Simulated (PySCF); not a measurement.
These are B3LYP-D3(BJ)/def2-TZVP // TPSS-D3(BJ)/def2-SVP in PySCF values and carry that method's errors. All species are isolated molecules in the gas phase. One relaxed conformer stands for a flexible species; it need not be the lowest. B3LYP has the VWN-RPA correlation part, as in Gaussian. 

Reference species: [Zn(Cl)2] (neutral, multiplicity 1).

- LUMO = -2.11 eV
- HOMO = -8.86 eV
- coordination number = 2
- HOMO–LUMO gap = 6.74 eV

Changed species: [Zn(Cl)(N(CH3)2)] (1 of 2 Cl replaced by N(CH3)2; the reference has 0 of 2 Cl replaced by N(CH3)2).

Task: Predict the effect on the LUMO, HOMO, coordination number and HOMO–LUMO gap.

Result: the LUMO increases by 0.86 eV, to -1.25 eV; the HOMO rises by 2.89 eV, to -5.97 eV; the coordination number stays essentially unchanged; the HOMO–LUMO gap drops by 2.03 eV, to 4.71 eV.
